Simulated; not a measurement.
Total energies of tetracene (C18H12) from the program at PBE0-D4/def2-TZVP, gas phase (1 Eh = 27.2114 eV = 2625.5 kJ/mol). The reference geometry is relaxed at PBE-D4/def2-SVP.

```tsv
atom	x (Å)	y (Å)	z (Å)
C1	4.043	0.724	2.791
C2	3.113	1.481	3.574
C3	1.793	1.584	3.187
C4	1.320	0.938	1.994
C5	-0.015	1.025	1.576
C6	-0.474	0.386	0.399
C7	-1.821	0.469	-0.030
C8	-2.268	-0.167	-1.196
C9	-3.632	-0.089	-1.638
C10	-4.043	-0.725	-2.790
C11	-3.113	-1.481	-3.574
C12	-1.793	-1.583	-3.187
C13	-1.320	-0.938	-1.995
C14	0.015	-1.024	-1.577
C15	0.474	-0.385	-0.400
C16	1.821	-0.468	0.029
C17	2.268	0.168	1.196
C18	3.632	0.088	1.638
H19	5.092	0.653	3.116
H20	3.459	1.981	4.491
H21	1.076	2.165	3.788
H22	-0.731	1.607	2.179
H23	-2.536	1.050	0.573
H24	-4.345	0.493	-1.034
H25	-5.093	-0.654	-3.115
H26	-3.460	-1.982	-4.491
H27	-1.076	-2.164	-3.788
H28	0.731	-1.606	-2.180
H29	2.537	-1.050	-0.574
H30	4.345	-0.494	1.034
```

| state | geometry | energy (Eh) |
| --- | --- | --- |
| charge 0 singlet | reference | -692.60507 |
| charge 1 doublet | reference | -692.36120 |
| charge -1 doublet | reference | -692.64839 |
| free C atom (triplet) | – | -37.80537 |
| free H atom (doublet) | – | -0.50104 |

Single mean-field runs in def2-TZVP are fitted with def2-universal-jkfit.

Problem. Work out the vertical ionisation energy to the doublet.

Solution. E(charge 1 doublet) − E(charge 0 singlet) = -692.36120 − (-692.60507) = 0.24387 Eh = 6.64 eV. For comparison, −ε of the highest occupied level is 5.32 eV at this level, 1.32 eV less.

Problem. Work out the vertical electron affinity, to the doublet.

Solution. E(charge 0 singlet) − E(charge -1 doublet) = -692.60507 − (-692.64839) = 0.04332 Eh = 1.18 eV. The basis lacks diffuse functions, which makes affinities too small.

Problem. Give the fundamental gap IE − EA, the Mulliken electronegativity (IE + EA)/2 and the hardness (IE − EA)/2.

Solution. From the values in Eh: IE − EA = 0.24387 − 0.04332 = 0.20055 Eh = 5.46 eV; (IE + EA)/2 = 3.91 eV; (IE − EA)/2 = 2.73 eV. The HOMO–LUMO gap of the same run is 2.92 eV, 2.54 eV smaller than the fundamental gap.

Problem. What is the binding energy per atom against free atoms?

Solution. Atoms: 18 × (-37.80537) + 12 × (-0.50104) = -686.50914 Eh. Binding: -686.50914 − (-692.60507) = 6.09593 Eh = 165.88 eV, or 5.53 eV for each of 30 atoms (no zero-point energy, no counterpoise term).

At PBE0-D4/def2-TZVP the highest occupied level of the charge -1 doublet lies above zero (up to 0.13 eV). By energy differences its removal costs 1.18 eV (vertical, to the charge 0 singlet, at PBE0-D4/def2-TZVP); self-interaction error and the lack of diffuse functions both raise the level.

Cost: 3 timed runs behind this (PBE0-D4/def2-TZVP single point; inputs of 30 atoms) took 23 to 42 s of wall time each, on 8 threads of Intel Xeon Platinum 8259CL. Launch command: `dft run in.yaml --threads 8 --pin off --events-out ev --progress --plain --max-ram 19148MiB`. The hosts were shared, and the program was a development build.
